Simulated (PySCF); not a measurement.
# Curvature of the energy in the electron number along the 6p block, charge +2

Calculated with PySCF 2.14, in def2-TZVPPD with the def2 core potential (60 electrons), ECP: one orbital is emptied in steps, and each cell gives the departure of E from the straight line at half an electron, in eV (from a cubic fit). The exact functional gives zero.

```tsv
species	orbital	LDA	PBE	r2SCAN	PBE0	BHandHLYP	LC-wPBE	wB97X	UHF
Tl²⁺	6s alpha	-1.15	-1.15	-1.03	-0.83	-0.56	-0.14	-0.21	0.06
Pb²⁺	6s beta	-1.20	-1.19	-1.07	-0.86	-0.57	-0.15	-0.26	0.08
Bi²⁺	6p alpha	-1.04	-1.01	-0.92	-0.74	-0.51	-0.08	-0.19	0.07
Po²⁺	6p alpha	-1.11	-1.07	-0.98	-0.78	-0.53	-0.11	-0.20	0.09
At²⁺	6p alpha	-1.17	-1.14	-1.05	-0.82	-0.55	-0.13	-0.22	0.10
Rn²⁺	6p beta	-1.16	-1.12	-1.00	-0.81	-0.54	-0.11	-0.30	0.15
```

Q: How does the mean departure depend on the functional?

A: LDA -1.14 eV; PBE -1.11 eV; r2SCAN -1.01 eV; PBE0 -0.81 eV; BHandHLYP -0.54 eV; LC-wPBE -0.12 eV; wB97X -0.23 eV; UHF 0.09 eV. Semilocal functionals are convex (delocalisation error), Hartree-Fock is concave or straight, and exact exchange removes curvature roughly in proportion to its share, so among the functionals the range-separated hybrids usually come closest to zero.

No spin-orbit coupling is included.

Time and hardware: 40 of the runs behind this (PySCF) took 0.48 to 19 s of wall time each (median 6 s), on one thread of various Arm Neoverse processors. The hosts were shared with other jobs.
